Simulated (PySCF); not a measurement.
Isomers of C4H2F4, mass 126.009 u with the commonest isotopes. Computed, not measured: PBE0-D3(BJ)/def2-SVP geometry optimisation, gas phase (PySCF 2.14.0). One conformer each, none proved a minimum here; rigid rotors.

**Question.** Order these by rotational constant B, largest first.
A. `F[C@H]1C=C1C(F)(F)F`
B. `[F:1]/[CH:2]=[CH:3]\[C:4]([F:5])=[C:6]([F:7])[F:8]` with C2–C3–C4–F5 3°
C. `FCC#CC(F)(F)F`

**Answer.** A (1348 MHz), B (1171 MHz), C (827.6 MHz).

**Question.** Order these by rotational constant A, smallest first.
A. `[F:1]/[CH:2]=[CH:3]\[C:4]([F:5])=[C:6]([F:7])[F:8]` with C2–C3–C4–F5 3°
B. `C1=C(C(F)(F)F)[C@H]1F`
C. `FCC#CC(F)(F)F`

**Answer.** B (3782 MHz), A (4605 MHz), C (4827 MHz).

**Question.** Order these by out-of-plane moment Σ m c² = (Ia + Ib − Ic)/2, smallest first.
A. `FCC#CC(F)(F)F`
B. `C(F)(F)(F)C1=C[C@@H]1F`
C. `[F:1]/[CH:2]=[CH:3]\[C:4]([F:5])=[C:6]([F:7])[F:8]` with C2–C3–C4–F5 3°

**Answer.** C (0.12 u·Å²), A (45.56 u·Å²), B (51.11 u·Å²).

| SMILES | point group | Ia (u·Å²) | Ib (u·Å²) | Ic (u·Å²) | κ | μa (D) | μb (D) | μc (D) |
| --- | --- | --- | --- | --- | --- | --- | --- | --- |
| FCC#CC(F)(F)F | Cs | 104.71 | 610.65 | 624.23 | -0.99 | 1.66 | 1.84 | 0.00 |
| F[C@H]1C=C1C(F)(F)F | C1 | 133.64 | 375.01 | 406.43 | -0.92 | 0.71 | 2.12 | 0.60 |
| F/C=C\C(F)=C(F)F | near Cs | 109.76 | 431.51 | 541.03 | -0.87 | 0.34 | 2.19 | 0.06 |

Time and hardware: 3 timed runs behind this (PBE0-D3(BJ)/def2-SVP geometry optimisation; inputs of 10 atoms) took 54 s to 1.8 min of wall time each, on one thread of various Arm Neoverse processors. The hosts were shared, so the times are rough.
